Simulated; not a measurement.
Values are calculated unless marked as measured or tabulated.
At48+, configuration [Kr] 4d1.

Code: a radial shooting solver on a logarithmic mesh with Libxc functionals. Model: scalar-relativistic Kohn-Sham, TASK exchange with Perdew-Wang LDA correlation, spin-polarised, spherical densities, finite nucleus; open shells are filled with parallel spins first (spin-orbit coupling, left out, can overturn this in heavy ions); meta-GGA in the generalised Kohn-Sham scheme; Fermi nuclear charge, rms radius 5.5391 fm.

Energy parts (hartree):
total: -21233.0271
kinetic: 24467.2020
electron-nucleus: -49623.6575
Hartree: 4232.5900
exchange-correlation: -309.1616

Orbitals (lengths in bohr, moments of r in powers of bohr; <r^-3> diverges for s and p1/2; r(max) is where P^2 peaks; r(90%) holds 90 % of the orbital's charge):
orbital  occ.  eigenvalue (hartree)  <r^-3>      <r>  r(90%)    r(max)
1s up       1             -3617.408       -  0.01530  0.0281  0.009303
1s down     1             -3617.408       -  0.01530  0.0281  0.009303
2s up       1             -731.0144       -  0.06429   0.100   0.05433
2s down     1             -730.9355       -  0.06429   0.100   0.05432
2p up       3             -635.4550   34210  0.05880  0.0960   0.04554
2p down     3             -635.3889   34210  0.05879  0.0960   0.04554
3s up       1             -243.6430       -   0.1640   0.240    0.1524
3s down     1             -243.6018       -   0.1639   0.240    0.1524
3p up       3             -216.2698    8345   0.1658   0.247    0.1529
3p down     3             -216.2239    8346   0.1657   0.247    0.1529
3d up       5             -190.3433   989.8   0.1497   0.231    0.1243
3d down     5             -190.2745   989.7   0.1497   0.231    0.1243
4s up       1             -113.3829       -   0.3300   0.467    0.3249
4s down     1             -113.1741       -   0.3300   0.467    0.3248
4p up       3             -103.1938    2772   0.3420   0.487    0.3374
4p down     3             -102.9862    2771   0.3420   0.488    0.3374
4d up       1             -92.80413   323.7   0.3387   0.492    0.3307

The highest occupied level is 4d up at -2525.3 eV. The electron density at the nucleus is 3.83e+06 e/bohr^3 (large components only).

Run on one thread of a shared host, so times are rough (Intel(R) Xeon(R) Platinum 8488C): 0.18 s of CPU time, 0.19 s wall, 12 iterations on 2189 mesh points.

Empty levels of this run are not shown, since the potential may be unsettled where no density lies.
